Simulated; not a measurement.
Cu XXIII, configuration [He] 2s2 2p3. All-electron calculation, scalar-relativistic Kohn-Sham, LDA (Slater exchange, Perdew-Wang correlation), spin-unpolarised, spherical densities, finite nucleus; Fermi nuclear charge, rms radius 3.8823 fm. Program: a radial shooting solver on a logarithmic mesh with Libxc functionals.

Normalised radial functions P(r) = r R(r), r in bohr:

```
   r/bohr * 2s (the largest magnitude, 2.23, reaches the edge; | marks zero)
 0.002541                             |  *
 0.003079                             |   *
 0.003761                             |   *
 0.004557                             |    *
 0.005521                             |     *
  0.00669                             |      *
 0.008106                             |       *
 0.009822                             |        *
   0.0119                             |         *
  0.01442                             |           *
  0.01761                             |            *
  0.02134                             |            *
  0.02586                             |             *
  0.03133                             |            *
  0.03796                             |           *
    0.046                             |         *
  0.05574                             |     *
  0.06753                             |*
  0.08249                       *     |
  0.09995                 *           |
   0.1211          *                  |
   0.1467     *                       |
   0.1778  *                          |
   0.2154  *                          |
    0.261      *                      |
   0.3163            *                |
   0.3863                  *          |
   0.4681                       *     |
   0.5672                           * |
   0.6872                            *|
```

2s: eigenvalue -2097.2 eV, 1 radial node at r = 0.0696 bohr, <r> = 0.223 bohr, 90 % of the charge inside 0.342 bohr.

The calculation behind this took 0.04 s of wall time on one thread (processor not recorded).
